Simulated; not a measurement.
Values are calculated unless marked as measured or tabulated.
Neutral americium, configuration [Rn] 5f7 7s2. Level of theory: Dirac Kohn-Sham, PBE, spin-unpolarised, spherical densities, finite nucleus; open shells fill j = l - 1/2 first; Fermi nuclear charge, rms radius 5.9048 fm (a radial shooting solver on a logarithmic mesh with Libxc functionals).

Spin-orbit splittings of the eigenvalues, e(l+1/2) - e(l-1/2), with zeta = 2 splitting/(2l+1) and mean radii in bohr:

| shell | occ. | splitting (eV) | zeta (eV) | <r> j=l-1/2 | <r> j=l+1/2 |
|---|---|---|---|---|---|
| 2p | 6 | 4494 | 2996 | 0.04333 | 0.05398 |
| 3p | 6 | 1044 | 696.1 | 0.1314 | 0.1505 |
| 3d | 10 | 208.0 | 83.21 | 0.1295 | 0.1351 |
| 4p | 6 | 276.6 | 184.4 | 0.3015 | 0.3387 |
| 4d | 10 | 50.35 | 20.14 | 0.3341 | 0.3451 |
| 4f | 14 | 13.48 | 3.852 | 0.3313 | 0.3367 |
| 5p | 6 | 67.94 | 45.29 | 0.6497 | 0.7294 |
| 5d | 10 | 10.11 | 4.044 | 0.8096 | 0.8377 |
| 5f | 7 | 1.135 | 0.3244 | 1.352 | 1.425 |
| 6p | 6 | 10.51 | 7.009 | 1.561 | 1.829 |

The run behind this needed 0.23 s of wall time on one thread (processor not recorded).
